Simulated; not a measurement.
# Nudged elastic band run: ClH₇O₂Si

The input (input.yaml):

```yaml
crystal:
  periodic: [false, false, false]
  atoms:
    - { symbol: Si, position_ang: [-0.478314, 0.00293, -1.710187] }
    - { symbol: Cl, position_ang: [1.465202, -0.51728, -1.109571] }
    - { symbol: H, position_ang: [-0.533247, -0.594848, -3.076525] }
    - { symbol: H, position_ang: [-1.491631, -0.692503, -0.889887] }
    - { symbol: H, position_ang: [-0.62035, 1.464863, -1.872567] }
    - { symbol: H, position_ang: [-0.173337, 0.524991, 1.35975] }
    - { symbol: O, position_ang: [-0.570583, 1.134326, 0.699611] }
    - { symbol: H, position_ang: [1.329823, -0.955281, 1.379152] }
    - { symbol: O, position_ang: [0.808255, -0.747281, 2.170259] }
    - { symbol: H, position_ang: [-0.006804, 1.916827, 0.731194] }
    - { symbol: H, position_ang: [0.270886, -1.536748, 2.318669] }
basis:
  gaussian: { orbitals: "6-31G*" }
hamiltonian:
  xc: pbe0
neb:
  order_check: false
  images: 7
  f_tol: 0.03
  max_iterations: 60
  final_atoms:
    - { symbol: Si, position_ang: [-1.21312468, 0.4264422, -1.58301152] }
    - { symbol: Cl, position_ang: [2.84375403, 0.07712855, 0.6995994] }
    - { symbol: H, position_ang: [-1.00754341, -0.19968133, -2.91824301] }
    - { symbol: H, position_ang: [-2.58216803, 0.13549403, -1.09162624] }
    - { symbol: H, position_ang: [-1.01912373, 1.89715659, -1.71006471] }
    - { symbol: H, position_ang: [-0.11979607, -0.30416647, 1.36395686] }
    - { symbol: O, position_ang: [-0.18606126, -0.24053168, -0.43922114] }
    - { symbol: H, position_ang: [1.80196151, -0.09246033, 1.55457841] }
    - { symbol: O, position_ang: [0.38113054, -0.3296973, 2.2105802] }
    - { symbol: H, position_ang: [0.7676668, -0.12003876, -0.59206489] }
    - { symbol: H, position_ang: [0.3332043, -1.24964951, 2.50541464] }
  initial_path:
    images:
      - { positions_ang: [[-0.478314, 0.00293, -1.710187], [1.465202, -0.51728, -1.109571], [-0.533247, -0.594848, -3.076525], [-1.491631, -0.692503, -0.889887], [-0.62035, 1.464863, -1.872567], [-0.173337, 0.524991, 1.35975], [-0.570583, 1.134326, 0.699611], [1.329823, -0.955281, 1.379152], [0.808255, -0.747281, 2.170259], [-0.006804, 1.916827, 0.731194], [0.270886, -1.536748, 2.318669]] }
      - { positions_ang: [[-0.51253315, 0.04397792, -1.63517464], [1.50178289, -0.57943096, -1.03410894], [-0.50687621, -0.57814268, -2.98536783], [-1.51751683, -0.69188184, -0.85721929], [-0.57130415, 1.48742248, -1.85913555], [-0.13909968, 0.44838819, 1.35741997], [-0.58247875, 1.09195266, 0.64909313], [1.33530414, -0.90960711, 1.26555795], [0.7857315, -0.70433068, 2.1292558], [-0.05026262, 1.89009176, 0.69882626], [0.25715286, -1.49844374, 2.27075113]] }
      - { positions_ang: [[-0.5467523, 0.08502584, -1.56016227], [1.53836377, -0.64158191, -0.95864688], [-0.48050541, -0.56143737, -2.89421066], [-1.54340266, -0.69126068, -0.82455157], [-0.5222583, 1.50998195, -1.8457041], [-0.10486236, 0.37178538, 1.35508993], [-0.5943745, 1.04957933, 0.59857526], [1.34078528, -0.86393321, 1.15196389], [0.763208, -0.66138037, 2.0882526], [-0.09372124, 1.86335651, 0.66645853], [0.24341972, -1.46013947, 2.22283327]] }
      - { positions_ang: [[-0.58097145, 0.12607376, -1.48514991], [1.57494466, -0.70373287, -0.88318482], [-0.45413462, -0.54473205, -2.80305349], [-1.56928849, -0.69063952, -0.79188386], [-0.47321245, 1.53254143, -1.83227264], [-0.07062504, 0.29518257, 1.3527599], [-0.60627025, 1.00720599, 0.54805738], [1.34626642, -0.81825932, 1.03836984], [0.7406845, -0.61843005, 2.04724941], [-0.13717986, 1.83662127, 0.63409079], [0.22968658, -1.42183521, 2.1749154]] }
      - { positions_ang: [[-0.6151906, 0.16712168, -1.41013754], [1.61152555, -0.76588383, -0.80772276], [-0.42776383, -0.52802674, -2.71189632], [-1.59517432, -0.69001836, -0.75921614], [-0.4241666, 1.5551009, -1.81884119], [-0.03638772, 0.21857976, 1.35042986], [-0.618166, 0.96483266, 0.49753951], [1.35174757, -0.77258542, 0.92477579], [0.71816099, -0.57547974, 2.00624621], [-0.18063848, 1.80988603, 0.60172305], [0.21595344, -1.38353094, 2.12699753]] }
      - { positions_ang: [[-0.76467412, 0.23195181, -1.45335604], [1.91958267, -0.55513073, -0.43089222], [-0.57270872, -0.44594039, -2.76348299], [-1.84192275, -0.48364026, -0.84231867], [-0.57290588, 1.64061482, -1.79164707], [-0.05723981, 0.0878932, 1.35381161], [-0.51013981, 0.66349157, 0.26334935], [1.46430105, -0.60255415, 1.08222645], [0.63390338, -0.51403413, 2.0573297], [0.05643784, 1.32740483, 0.30327606], [0.24526616, -1.35006058, 2.22160181]] }
      - { positions_ang: [[-0.91415764, 0.29678194, -1.49657453], [2.22763979, -0.34437764, -0.05406168], [-0.71765362, -0.36385403, -2.81506966], [-2.08867118, -0.27726216, -0.92542119], [-0.72164517, 1.72612875, -1.76445295], [-0.0780919, -0.04279335, 1.35719336], [-0.40211363, 0.36215049, 0.02915919], [1.57685454, -0.43252287, 1.2396771], [0.54964577, -0.45258852, 2.1084132], [0.29351416, 0.84492363, 0.00482908], [0.27457887, -1.31659023, 2.31620608]] }
      - { positions_ang: [[-1.06364116, 0.36161207, -1.53979302], [2.53569691, -0.13362454, 0.32276886], [-0.86259852, -0.28176768, -2.86665634], [-2.3354196, -0.07088406, -1.00852371], [-0.87038445, 1.81164267, -1.73725883], [-0.09894398, -0.17347991, 1.36057511], [-0.29408744, 0.06080941, -0.20503098], [1.68940802, -0.2624916, 1.39712776], [0.46538815, -0.39114291, 2.1594967], [0.53059048, 0.36244244, -0.29361791], [0.30389159, -1.28311987, 2.41081036]] }
      - { positions_ang: [[-1.21312468, 0.4264422, -1.58301152], [2.84375403, 0.07712855, 0.6995994], [-1.00754341, -0.19968133, -2.91824301], [-2.58216803, 0.13549403, -1.09162624], [-1.01912373, 1.89715659, -1.71006471], [-0.11979607, -0.30416647, 1.36395686], [-0.18606126, -0.24053168, -0.43922114], [1.80196151, -0.09246033, 1.55457841], [0.38113054, -0.3296973, 2.2105802], [0.7676668, -0.12003876, -0.59206489], [0.3332043, -1.24964951, 2.50541464]] }
```

Launched with:

```bash
$ dft run input.yaml --threads 2 --pin off --max-ram 3072MiB --backend cpu --events-out ev --progress --plain --runs-dir out
```

Output, in part (warnings, iteration lines, the closing report on the highest movable image, with atoms numbered from 0):

```
NEB end point (image 0): max|allowed force component| = 2.668e-2 eV/Å (the criterion of neb.relax_end_points is 1.000e-2)
NEB end point (image 8): max|allowed force component| = 1.101e-2 eV/Å (the criterion of neb.relax_end_points is 1.000e-2)
NEB iter   1: max|band force component| = 8.062e0 eV/Å  barrier→ = 2.4412 eV  barrier← = 2.5272 eV  Δτ_max = 0.1969 Å  (225 SCF iters)
NEB iter   2: max|band force component| = 2.176e0 eV/Å  barrier→ = 1.3793 eV  barrier← = 1.4653 eV  Δτ_max = 0.1987 Å  (195 SCF iters)
NEB iter   3: max|band force component| = 2.961e0 eV/Å  barrier→ = 1.2819 eV  barrier← = 1.3679 eV  Δτ_max = 0.1016 Å  (196 SCF iters)
NEB iter   4: max|band force component| = 1.196e0 eV/Å  barrier→ = 1.1627 eV  barrier← = 1.2487 eV  Δτ_max = 0.2000 Å  (196 SCF iters)
NEB iter   5: max|band force component| = 1.019e0 eV/Å  barrier→ = 1.0908 eV  barrier← = 1.1768 eV  Δτ_max = 0.2000 Å  (195 SCF iters)
NEB iter   6: max|band force component| = 1.078e0 eV/Å  barrier→ = 0.9083 eV  barrier← = 0.9943 eV  Δτ_max = 0.1029 Å  (196 SCF iters)
NEB iter   7: max|band force component| = 9.260e-1 eV/Å  barrier→ = 0.8666 eV  barrier← = 0.9526 eV  Δτ_max = 0.1018 Å  (197 SCF iters)
NEB iter   8: max|band force component| = 9.151e-1 eV/Å  barrier→ = 0.8331 eV  barrier← = 0.9191 eV  Δτ_max = 0.0505 Å  (197 SCF iters)
NEB iter   9: max|band force component| = 7.731e-1 eV/Å  barrier→ = 0.7973 eV  barrier← = 0.8833 eV  Δτ_max = 0.0499 Å  (190 SCF iters)
NEB iter  10: max|band force component| = 5.041e-1 eV/Å  barrier→ = 0.7672 eV  barrier← = 0.8532 eV  Δτ_max = 0.0500 Å  (191 SCF iters)
NEB iter  11: max|band force component| = 4.758e-1 eV/Å  barrier→ = 0.7373 eV  barrier← = 0.8233 eV  CI = image 3  Δτ_max = 0.0995 Å  (191 SCF iters)
NEB iter  12: max|band force component| = 4.893e-1 eV/Å  barrier→ = 0.7735 eV  barrier← = 0.8595 eV  CI = image 3  Δτ_max = 0.0500 Å  (191 SCF iters)
NEB iter  13: max|band force component| = 4.772e-1 eV/Å  barrier→ = 0.7724 eV  barrier← = 0.8584 eV  CI = image 3  Δτ_max = 0.0999 Å  (187 SCF iters)
NEB iter  14: max|band force component| = 5.056e-1 eV/Å  barrier→ = 0.7365 eV  barrier← = 0.8225 eV  CI = image 3  Δτ_max = 0.1982 Å  (197 SCF iters)
NEB iter  15: max|band force component| = 5.415e-1 eV/Å  barrier→ = 0.6385 eV  barrier← = 0.7245 eV  CI = image 3  Δτ_max = 0.1966 Å  (189 SCF iters)
NEB iter  16: max|band force component| = 4.771e-1 eV/Å  barrier→ = 0.5947 eV  barrier← = 0.6807 eV  CI = image 3  Δτ_max = 0.1997 Å  (195 SCF iters)
NEB iter  17: max|band force component| = 7.872e-1 eV/Å  barrier→ = 0.6308 eV  barrier← = 0.7168 eV  CI = image 3  Δτ_max = 0.1001 Å  (193 SCF iters)
NEB iter  18: max|band force component| = 1.111e0 eV/Å  barrier→ = 0.6515 eV  barrier← = 0.7375 eV  CI = image 3  Δτ_max = 0.0501 Å  (191 SCF iters)
NEB iter  19: max|band force component| = 1.182e0 eV/Å  barrier→ = 0.6802 eV  barrier← = 0.7662 eV  CI = image 3  Δτ_max = 0.0982 Å  (192 SCF iters)
NEB iter  20: max|band force component| = 8.120e-1 eV/Å  barrier→ = 0.6672 eV  barrier← = 0.7532 eV  CI = image 3  Δτ_max = 0.2000 Å  (190 SCF iters)
NEB iter  21: max|band force component| = 7.660e-1 eV/Å  barrier→ = 0.6711 eV  barrier← = 0.7571 eV  CI = image 3  Δτ_max = 0.1002 Å  (193 SCF iters)
NEB iter  22: max|band force component| = 6.953e-1 eV/Å  barrier→ = 0.6189 eV  barrier← = 0.7049 eV  CI = image 3  Δτ_max = 0.1012 Å  (185 SCF iters)
NEB iter  23: max|band force component| = 5.097e-1 eV/Å  barrier→ = 0.6038 eV  barrier← = 0.6898 eV  CI = image 3  Δτ_max = 0.0956 Å  (197 SCF iters)
NEB iter  24: max|band force component| = 2.367e-1 eV/Å  barrier→ = 0.5848 eV  barrier← = 0.6708 eV  CI = image 3  Δτ_max = 0.1414 Å  (178 SCF iters)
NEB iter  25: max|band force component| = 3.346e-1 eV/Å  barrier→ = 0.5818 eV  barrier← = 0.6678 eV  CI = image 3  Δτ_max = 0.0707 Å  (177 SCF iters)
NEB iter  26: max|band force component| = 2.900e-1 eV/Å  barrier→ = 0.5876 eV  barrier← = 0.6736 eV  CI = image 3  Δτ_max = 0.0707 Å  (177 SCF iters)
NEB iter  27: max|band force component| = 4.004e-1 eV/Å  barrier→ = 0.5816 eV  barrier← = 0.6676 eV  CI = image 3  Δτ_max = 0.0334 Å  (175 SCF iters)
NEB iter  28: max|band force component| = 1.250e-1 eV/Å  barrier→ = 0.5774 eV  barrier← = 0.6634 eV  CI = image 3  Δτ_max = 0.0353 Å  (169 SCF iters)
NEB iter  29: max|band force component| = 1.206e-1 eV/Å  barrier→ = 0.5756 eV  barrier← = 0.6616 eV  CI = image 3  Δτ_max = 0.0296 Å  (162 SCF iters)
NEB iter  30: max|band force component| = 1.480e-1 eV/Å  barrier→ = 0.5766 eV  barrier← = 0.6626 eV  CI = image 3  Δτ_max = 0.0148 Å  (161 SCF iters)
NEB iter  31: max|band force component| = 7.912e-2 eV/Å  barrier→ = 0.5755 eV  barrier← = 0.6615 eV  CI = image 3  Δτ_max = 0.0148 Å  (148 SCF iters)
NEB iter  32: max|band force component| = 3.963e-2 eV/Å  barrier→ = 0.5748 eV  barrier← = 0.6608 eV  CI = image 3  Δτ_max = 0.0294 Å  (152 SCF iters)
NEB iter  33: max|band force component| = 3.722e-2 eV/Å  barrier→ = 0.5747 eV  barrier← = 0.6607 eV  CI = image 3  Δτ_max = 0.0148 Å  (163 SCF iters)
NEB iter  34: max|band force component| = 2.036e-2 eV/Å  barrier→ = 0.5743 eV  barrier← = 0.6603 eV  CI = image 3  Δτ_max = 0.0000 Å  (328 SCF iters)
Total energy: -24595.59493248 eV, -903.8714422758 hartree
Atom 0 at    -0.597151     0.178850    -1.187426 Å, force    -0.024132    -0.005673     0.010223 eV/Å
Atom 1 at     1.808358     0.402352    -0.857710 Å, force    -0.000460     0.000516    -0.008069 eV/Å
Atom 2 at    -0.236272    -1.209074    -1.581303 Å, force     0.010983    -0.000143    -0.001667 eV/Å
Atom 3 at    -2.039344    -0.030362    -0.815503 Å, force    -0.002721     0.000110    -0.001892 eV/Å
Atom 4 at    -0.597830     1.218082    -2.236310 Å, force     0.010741     0.001628     0.000864 eV/Å
Atom 5 at    -0.309003     0.357390     1.170958 Å, force     0.016396    -0.022597     0.003125 eV/Å
Atom 6 at    -0.485912     1.091759     0.494502 Å, force     0.001873     0.017160    -0.019623 eV/Å
Atom 7 at     1.295662    -0.855664     1.106037 Å, force    -0.001013     0.001299    -0.001100 eV/Å
Atom 8 at     0.560463    -0.902296     1.751761 Å, force     0.003915    -0.000457     0.005028 eV/Å
Atom 9 at     0.380973     1.554400     0.455017 Å, force    -0.006927     0.002850     0.012392 eV/Å
Atom 10 at     0.219955    -1.805441     1.699876 Å, force    -0.008654     0.005308     0.000719 eV/Å
Dipole moment:    -0.383608    -0.299089     0.512977 e Å
```

The run converged. A vibrational analysis at the climbing image gives one clearly imaginary mode, 189i cm⁻¹: a first-order saddle point. The orbitals stay closed-shell, which can raise the energy where a bond breaks towards radicals; this wasn't checked here.

Final band (atoms are numbered from 1 in the order of the input):

```
image  path coordinate (Å)  energy (eV)  Si1–Cl2 (Å)  H6–O7 (Å)  H8–O9 (Å)
    0                 0.00         0.00         2.10       0.98       0.97
    1                 1.01         0.02         2.11       0.98       0.97
    2                 2.02         0.34         2.18       0.99       0.97
    3                 3.03         0.57         2.44       1.01       0.98
    4                 4.18         0.28         3.11       1.64       1.42
    5                 5.33        -0.04         4.01       1.84       1.60
    6                 6.48        -0.07         4.50       1.83       1.59
    7                 7.64        -0.08         4.72       1.82       1.59
    8                 8.79        -0.09         4.67       1.81       1.58
```

Run time: 9.5 min on 2 threads of Arm Neoverse V1 (shared host), peak memory 0.18 GiB.
